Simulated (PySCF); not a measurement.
H6GaNO (SMILES N.[OH][GaH2]), singlet, at a GFN2-xTB geometry (such geometries of metal compounds can be far from the true shape); B3LYP/cc-pVDZ, polarisability in PySCF.

The PySCF input:
```python
from pyscf import gto, scf, dft
from pyscf.prop import polarizability

mol = gto.Mole()
mol.atom = '''
    Ga   -0.345727   -0.137813    0.331759
    H     0.133480   -1.078313    1.456274
    H    -1.786997   -0.257487   -0.204090
    O     0.388596    1.433018    0.258961
    H     0.334730    2.257283    0.728752
    N     0.825891   -0.798781   -1.350163
    H     0.614019   -0.136893   -2.095703
    H     0.737725   -1.743587   -1.715265
    H     1.794587   -0.641477   -1.075033
'''
mol.basis = 'cc-pvdz'
mol.charge = 0
mol.spin = 0
mol.verbose = 3
mol.build()

mf = dft.RKS(mol)
mf.xc = 'b3lyp'
mf.kernel()
alpha = mf.Polarizability().polarizability()[2, 2]
print('alpha_zz =', alpha)
```

The log (banner, timings and long lists left out):

```
site-packages/pyscf/prop/efg/rhf.py:45: UserWarning: Module EFG is under testing
  warnings.warn('Module EFG is under testing')
site-packages/pyscf/prop/efg/dhf.py:30: UserWarning: Module EFG is under testing
  warnings.warn('Module EFG is under testing')
site-packages/pyscf/prop/zfs/uhf.py:40: UserWarning: Module ZFS is under testing
  warnings.warn('Module ZFS is under testing')
site-packages/pyscf/prop/gtensor/uhf.py:43: UserWarning: Module g-tensor is under testing
  warnings.warn('Module g-tensor is under testing')
site-packages/pyscf/prop/gtensor/uks.py:41: UserWarning: Module g-tensor is under testing
  warnings.warn('Module g-tensor is under testing')
site-packages/pyscf/prop/hfc/uks.py:35: UserWarning: Module HFC is under testing
  warnings.warn('Module HFC is under testing')
site-packages/pyscf/prop/magnetizability/rhf.py:39: UserWarning: Module magnetizability is under testing
  warnings.warn('Module magnetizability is under testing')
site-packages/pyscf/prop/magnetizability/uhf.py:37: UserWarning: Module magnetizability is under testing
  warnings.warn('Module magnetizability is under testing')
site-packages/pyscf/prop/magnetizability/rks.py:37: UserWarning: Module magnetizability is under testing
  warnings.warn('Module magnetizability is under testing')
site-packages/pyscf/prop/magnetizability/uks.py:39: UserWarning: Module magnetizability is under testing
  warnings.warn('Module magnetizability is under testing')
site-packages/pyscf/prop/polarizability/uhf.py:34: UserWarning: Module polarizability is under testing
  warnings.warn('Module polarizability is under testing')
site-packages/pyscf/prop/polarizability/rks.py:29: UserWarning: Module polarizability is under testing
  warnings.warn('Module polarizability is under testing')
site-packages/pyscf/prop/polarizability/uks.py:29: UserWarning: Module polarizability is under testing
  warnings.warn('Module polarizability is under testing')
converged SCF energy = -2058.4873634209
alpha_zz = 37.75970406313086
```
